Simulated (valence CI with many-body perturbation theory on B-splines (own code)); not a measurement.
**E1 line list for At⁵⁴⁺**

Level of theory: relativistic CI+MBPT: three valence electrons over a frozen Dirac-Fock core [Ar] 3d10, radial functions for each j: 11 s, 11 p, 9 d, 7 f, 5 g, 2 h, 1 i, with the one-electron correlation potential Σ1, the two-electron term Σ2, the three-electron term Σ3, Breit, model QED; selected CI, second order for the rest (own B-spline code, finite nucleus).

No measured spectrum was set against this ion. As an estimate, large intervals hold to a few tenths of a per cent, small ones and those within an open d or f shell to about a per cent.

Lines 51 to 100 of 277 in falling wavelength, among levels below 933.20 eV, chosen from the strongest by gf and those to the six lowest levels. Wavelengths and rates use the calculated energies. Electric multipoles are in the length gauge, E1 and E2 with the static RPA response of the core. Weak lines are less certain than strong ones. Lines between different terms over intervals too small for the method are left out, as are lines whose strength nearly cancels. The highest levels of a list are the least certain.

Levels are named by their leading jj configuration (3d3/2^4 stands for four electrons in 3d with j = 3/2), which in mixed levels can hold well under half, so a name can repeat and another be missing. Letters in brackets count levels of one name in rising energy.

```csv
λ vac (nm),Upper,Lower,A (s⁻¹),S (a.u.)
8.883,(4p1/2 4p3/2 4d5/2) J=7/2 [b],(4s 4p3/2 4d5/2) J=7/2 [a],2.09e+10,5.78e-02
8.854,(4p1/2 4p3/2^2) J=3/2,(4s 4p3/2^2) J=5/2,6.56e+10,8.99e-02
8.833,(4p1/2 4p3/2 4d5/2) J=5/2 [b],(4s 4p3/2 4d5/2) J=7/2 [a],3.53e+10,7.20e-02
8.828,(4p1/2^2 4p3/2) J=3/2,(4s 4p1/2 4p3/2) J=5/2,9.18e+10,1.25e-01
8.767,(4p1/2 4p3/2^2) J=5/2,(4s 4p3/2^2) J=5/2,4.12e+10,8.21e-02
8.639,(4p1/2 4p3/2 4d5/2) J=9/2,(4s 4p3/2 4d5/2) J=9/2,4.10e+10,1.31e-01
8.591,(4p1/2 4p3/2 4d3/2) J=5/2 [b],(4s 4p3/2 4d3/2) J=7/2,7.07e+10,1.33e-01
8.446,(4p1/2^2 4d3/2) J=3/2,(4s 4p1/2 4d3/2) J=3/2 [a],2.55e+10,3.03e-02
8.437,(4p1/2 4p3/2 4d3/2) J=3/2 [b],(4s 4p3/2 4d3/2) J=5/2 [a],4.49e+10,5.32e-02
8.210,(4p1/2^2 4p3/2) J=3/2,(4s 4p1/2 4p3/2) J=3/2 [a],2.37e+10,2.59e-02
7.436,(4s 4p1/2 4d3/2) J=3/2 [a],(4s 4p1/2 4p3/2) J=3/2 [b],2.58e+10,2.09e-02
7.029,(4s 4p1/2 4d3/2) J=5/2,(4s 4p1/2 4p3/2) J=3/2 [b],4.20e+09,4.32e-03
6.968,(4p1/2 4p3/2 4d3/2) J=5/2 [a],(4p1/2 4p3/2^2) J=5/2,3.80e+10,3.80e-02
6.844,(4s 4p1/2 4d3/2) J=3/2 [a],(4s 4p1/2 4p3/2) J=5/2,8.67e+09,5.48e-03
6.612,(4p1/2^2 4d3/2) J=3/2,(4p1/2^2 4p3/2) J=3/2,5.64e+10,3.22e-02
6.498,(4s 4p1/2 4d3/2) J=5/2,(4s 4p1/2 4p3/2) J=5/2,3.66e+10,2.98e-02
6.467,(4s 4p1/2 4d3/2) J=3/2 [a],(4s 4p1/2 4p3/2) J=3/2 [a],9.68e+09,5.17e-03
6.450,(4s 4p1/2 4d3/2) J=1/2,(4s 4p1/2 4p3/2) J=3/2 [b],3.91e+09,1.04e-03
6.373,(4s 4p1/2 4d3/2) J=3/2 [b],(4s 4p1/2 4p3/2) J=3/2 [b],1.17e+10,5.99e-03
6.157,(4s 4p1/2 4d3/2) J=5/2,(4s 4p1/2 4p3/2) J=3/2 [a],1.79e+09,1.24e-03
6.152,(4s^2 4d3/2) J=3/2,(4s^2 4p3/2) J=3/2,1.63e+10,7.47e-03
5.933,(4s 4p1/2 4d3/2) J=3/2 [b],(4s 4p1/2 4p3/2) J=5/2,1.55e+09,6.39e-04
5.708,(4s 4p1/2 4d3/2) J=1/2,(4s 4p1/2 4p3/2) J=3/2 [a],1.18e+10,2.16e-03
5.699,(4s 4p1/2 4f7/2) J=5/2,(4s 4p1/2 4d5/2) J=3/2,2.95e+11,1.62e-01
5.686,(4s 4p1/2 4f7/2) J=7/2 [b],(4s 4p1/2 4d5/2) J=5/2 [b],2.29e+11,1.66e-01
5.648,(4s 4p1/2 4d3/2) J=3/2 [b],(4s 4p1/2 4p3/2) J=3/2 [a],2.75e+10,9.79e-03
5.646,(4s 4p1/2 4f7/2) J=5/2,(4s 4p1/2 4d5/2) J=5/2 [b],5.48e+10,2.92e-02
5.641,(4s 4p1/2 4d5/2) J=5/2 [a],(4s 4p1/2 4p3/2) J=3/2 [b],6.53e+09,3.47e-03
5.615,(4s^2 4f7/2) J=7/2,(4s^2 4d5/2) J=5/2,2.88e+11,2.01e-01
5.589,(4s 4p1/2 4f7/2) J=7/2 [a],(4s 4p1/2 4d5/2) J=5/2 [a],2.76e+11,1.90e-01
5.588,(4p1/2^2 4f7/2) J=7/2,(4p1/2^2 4d5/2) J=5/2,2.41e+11,1.66e-01
5.576,(4s 4p3/2 4d5/2) J=3/2 [a],(4s 4p3/2^2) J=3/2,1.53e+11,5.25e-02
5.570,(4s 4p1/2 4f7/2) J=9/2,(4s 4p1/2 4d5/2) J=7/2,2.31e+11,1.97e-01
5.502,(4s 4p1/2 4f7/2) J=7/2 [b],(4s 4p1/2 4d5/2) J=7/2,4.66e+10,3.06e-02
5.343,(4p1/2 4p3/2 4d5/2) J=3/2 [a],(4p1/2 4p3/2^2) J=3/2,2.45e+11,7.37e-02
5.338,(4p1/2 4p3/2 4d5/2) J=5/2 [a],(4p1/2 4p3/2^2) J=5/2,2.34e+11,1.06e-01
5.294,(4s 4p1/2 4d5/2) J=3/2,(4s 4p1/2 4p3/2) J=1/2,3.71e+11,1.09e-01
5.294,(4s 4p1/2 4d5/2) J=5/2 [a],(4s 4p1/2 4p3/2) J=5/2,1.88e+10,8.27e-03
5.287,(4s 4p1/2 4d5/2) J=5/2 [b],(4s 4p1/2 4p3/2) J=3/2 [b],3.47e+11,1.52e-01
5.241,(4s 4p1/2 4d5/2) J=3/2,(4s 4p1/2 4p3/2) J=3/2 [b],1.19e+11,3.38e-02
5.203,(4p1/2^2 4d5/2) J=5/2,(4p1/2^2 4p3/2) J=3/2,4.09e+11,1.70e-01
5.188,(4s 4p3/2 4d5/2) J=5/2 [a],(4s 4p3/2^2) J=5/2,4.08e+11,1.69e-01
5.187,(4p1/2 4p3/2 4d5/2) J=3/2 [b],(4p1/2 4p3/2^2) J=1/2,4.42e+11,1.22e-01
5.171,(4p1/2 4p3/2 4d5/2) J=1/2,(4p1/2 4p3/2^2) J=1/2,6.58e+11,8.98e-02
5.147,(4s 4p3/2 4d5/2) J=1/2,(4s 4p3/2^2) J=1/2,7.11e+11,9.57e-02
5.132,(4s 4p3/2 4d5/2) J=3/2 [b],(4s 4p3/2^2) J=3/2,9.08e+10,2.42e-02
5.132,(4s 4p1/2 4d5/2) J=7/2,(4s 4p1/2 4p3/2) J=5/2,4.38e+11,2.34e-01
5.114,(4s^2 4d5/2) J=5/2,(4s^2 4p3/2) J=3/2,5.65e+11,2.24e-01
5.076,(4p1/2 4p3/2 4d5/2) J=7/2 [b],(4p1/2 4p3/2^2) J=5/2,8.56e+11,4.42e-01
5.066,(4s 4p1/2 4d5/2) J=5/2 [a],(4s 4p1/2 4p3/2) J=3/2 [a],5.63e+11,2.17e-01
```

The run behind this took 1.8 min of wall time on one thread of Intel Xeon Platinum 8488C (Sapphire Rapids). The host was shared with other jobs.
